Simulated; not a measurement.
The gradient vanishes at this geometry of BF2Cl.

```xyz
4

B     -0.1014     0.0000     0.0000
F     -0.7736     0.0000     1.1416
F     -0.7736     0.0000    -1.1416
Cl     1.6486     0.0000     0.0000
```
Charge 0, spin multiplicity 1.

Problem. Minimum or saddle, according to PBE/def2-TZVP, restricted as run?

Solution. Minimum. Modes (cm⁻¹): 330, 408, 580, 675, 1207, 1392.
